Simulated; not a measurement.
Results of a calculation; reference values are marked as such.
Species: Rg I. Configuration: [Rn] 5f14 6d10 7s1 (a chosen configuration; the ground configuration is not known).

Code: a radial shooting solver on a logarithmic mesh with Libxc functionals. Model: Dirac Kohn-Sham, PBE, spin-unpolarised, spherical densities, finite nucleus; Fermi nuclear charge, rms radius 6.05 fm (estimated from 0.836 A^(1/3) + 0.57 fm).

Energy parts (eV):
total: -1257095.07
kinetic: 1775741.53
electron-nucleus: -3464372.86
Hartree: 450322.10
exchange-correlation: -18785.84

Orbitals (lengths in bohr, moments of r in powers of bohr; <r^-3> diverges for s and p1/2; r(max) is where P^2 peaks):
orbital  occ.  eigenvalue (eV)  <r^-3>   <1/r>    r(max)      <r^2>  small-component weight
1s1/2       2        -186712.0       -   181.6  0.005412  0.0001456                2.01e-01
2s1/2       2        -37754.80       -   48.51   0.03526   0.002070                4.95e-02
2p1/2       2        -36794.19       -   49.16   0.02312   0.001336                5.02e-02
2p3/2       4        -26495.29   71560   28.44   0.03495   0.002484                3.81e-02
3s1/2       2        -10079.55       -   17.03    0.1014    0.01367                1.74e-02
3p1/2       2        -9603.928       -   17.09   0.09223    0.01193                1.75e-02
3p3/2       4        -7120.267   19360   11.58    0.1152    0.01790                1.39e-02
3d3/2       4        -6367.424    3507   11.48   0.08712    0.01311                1.38e-02
3d5/2       6        -5937.956    2352   10.64   0.09276    0.01463                1.30e-02
4s1/2       2        -2855.482       -   7.246    0.2246    0.06154                6.76e-03
4p1/2       2        -2622.200       -   7.176    0.2188    0.05968                6.69e-03
4p3/2       4        -1917.696    5652   5.303    0.2609    0.08383                5.30e-03
4d3/2       4        -1552.809   999.4   5.135    0.2469    0.07971                5.07e-03
4d5/2       6        -1437.859   646.1   4.837    0.2577    0.08661                4.79e-03
4f5/2       6        -958.7030   175.2   4.622    0.2110    0.07446                4.43e-03
4f7/2       8        -925.0312   158.9   4.511    0.2156    0.07750                4.31e-03
5s1/2       2        -726.9441       -   3.340    0.4483     0.2392                2.54e-03
5p1/2       2        -623.1160       -   3.240    0.4525     0.2484                2.43e-03
5p3/2       4        -423.3692    1594   2.514    0.5320     0.3461                1.87e-03
5d3/2       4        -271.6525   253.5   2.309    0.5508     0.3929                1.63e-03
5d5/2       6        -243.2097   160.3   2.186    0.5734     0.4280                1.52e-03
6s1/2       2        -124.7342       -   1.470    0.8944      1.016                7.35e-04
6p1/2       2         -88.0739       -   1.356    0.9411      1.172                6.40e-04
5f5/2       6         -65.5155   31.43   1.801    0.6211     0.6101                1.08e-03
5f7/2       8         -59.6926   27.94   1.753    0.6338     0.6410                1.04e-03
6p3/2       4         -48.1560   293.5   1.037     1.139      1.801                4.21e-04
7s1/2       1          -8.3909       -  0.4980     2.160      7.573                9.51e-05
6d3/2       4          -8.1692   25.98  0.7435     1.396      3.648                2.18e-04
6d5/2       6          -5.4457   14.49  0.6744     1.492      4.511                1.80e-04

The highest occupied level is 6d5/2 at -5.446 eV. Summed over all electrons, <r^2> = 78.87 bohr^2, which gives a Langevin (diamagnetic) susceptibility term of -62.5 x 10^-6 cm^3/mol. The electron density at the nucleus is 3.199e+07 e/bohr^3. The density falls to 0.001 e/bohr^3 at r = 4.37 bohr.

The calculation behind this took 0.2 s of wall time on one thread (processor not recorded).
